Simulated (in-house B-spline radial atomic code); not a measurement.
Inner levels of copernicium as electrons are removed. A shift is the extra binding of the orbital against the neutral atom ([Rn] 5f14 6d10 7s2). The density at the nucleus is averaged over the nuclear charge. Computed with a radial B-spline atomic code at the basis-set limit: Dirac-Hartree-Fock, jj configuration that fills j = l - 1/2 first, finite nuclei.

For ions that NIST doesn't list, the configuration is carried over from the isoelectronic series.

A number in brackets counts the electrons of a j subshell.

```tsv
ion	configuration	shift of 3p3/2 (eV)	shift of 1s1/2 (eV)	shift of 3d3/2 (eV)	radius of 3p3/2 (bohr)	radius of 1s1/2 (bohr)	radius of 3d3/2 (bohr)	Σ<r²> (bohr²)	change of density at nucleus (bohr⁻³)
Cn72+	[Kr] 4d3/2(4)	4437.96	4677.22	4498.46	0.12001	0.0098229	0.10225	0.97549	-42027.4
Cn73+	[Kr] 4d3/2(3)	4562.6	4824.36	4624.17	0.11988	0.0098229	0.10226	0.91004	-35677.3
Cn74+	[Kr] 4d3/2(2)	4688.12	4972.81	4750.81	0.11974	0.0098229	0.10214	0.84565	-29241.4
Cn75+	[Kr] 4d3/2(1)	4814.5	5122.58	4878.37	0.11961	0.0098229	0.10203	0.7823	-22719.9
Cn76+	[Ar] 3d10 4s2 4p6	4941.76	5273.67	5006.84	0.11948	0.0098229	0.10191	0.71996	-16114.4
Cn77+	[Ar] 3d10 4s2 4p1/2(2) 4p3/2(3)	5061.39	5427.25	5132.36	0.11948	0.0098227	0.1018	0.65241	-8486.4
Cn78+	[Ar] 3d10 4s2 4p1/2(2) 4p3/2(2)	?	?	?	?	?	?	?	?
Cn79+	[Ar] 3d10 4s2 4p1/2(2) 4p3/2(1)	?	?	?	?	?	?	?	?
Cn80+	[Ar] 3d10 4s2 4p1/2(2)	5424.25	5894.85	5513.25	0.11917	0.009822	0.10147	0.45477	14896
Cn81+	[Ar] 3d10 4s2 4p1/2(1)	?	?	?	?	?	?	?	?
Cn82+	[Ar] 3d10 4s2	5702.14	6285.83	5797.88	0.11883	0.0098205	0.10115	0.35673	-63761.1
Cn83+	[Ar] 3d10 4s1	5837.52	6465.04	5938.54	0.11867	0.0098203	0.10101	0.30622	-263876
Cn84+	[Ar] 3d10	5973.54	6645.48	6079.9	0.1185	0.00982	0.10087	0.25629	-466882
Cn85+	[Ar] 3d3/2(4) 3d5/2(5)	6169.83	6923.47	6303.99	0.11808	0.00982	0.10041	0.24121	-455764
Cn86+	[Ar] 3d3/2(4) 3d5/2(4)	6367.41	7203.9	6529.7	0.11766	0.0098201	0.099942	0.22641	-444502
```

(1) Fill in the row of Cn78+.

(2) Fill in the row of Cn79+.

(3) Fill in the row of Cn81+.

## Answers

(1) shift of 3p3/2 (eV): 5181.7; shift of 1s1/2 (eV): 5581.97; shift of 3d3/2 (eV): 5258.59; radius of 3p3/2 (bohr): 0.11938; radius of 1s1/2 (bohr): 0.0098225; radius of 3d3/2 (bohr): 0.10169; Σ<r²> (bohr²): 0.58571; change of density at nucleus (bohr⁻³): -774.4.

(2) shift of 3p3/2 (eV): 5302.65; shift of 1s1/2 (eV): 5737.84; shift of 3d3/2 (eV): 5385.56; radius of 3p3/2 (bohr): 0.11928; radius of 1s1/2 (bohr): 0.0098222; radius of 3d3/2 (bohr): 0.10158; Σ<r²> (bohr²): 0.51983; change of density at nucleus (bohr⁻³): 7019.6.

(3) shift of 3p3/2 (eV): 5562.81; shift of 1s1/2 (eV): 6089.54; shift of 3d3/2 (eV): 5655.16; radius of 3p3/2 (bohr): 0.119; radius of 1s1/2 (bohr): 0.0098213; radius of 3d3/2 (bohr): 0.10131; Σ<r²> (bohr²): 0.40543; change of density at nucleus (bohr⁻³): -24075.9.

Time and hardware: 16 timed runs behind this needed 0.28 to 2.6 s of wall time each (median 0.43 s), on one thread (processor not recorded).
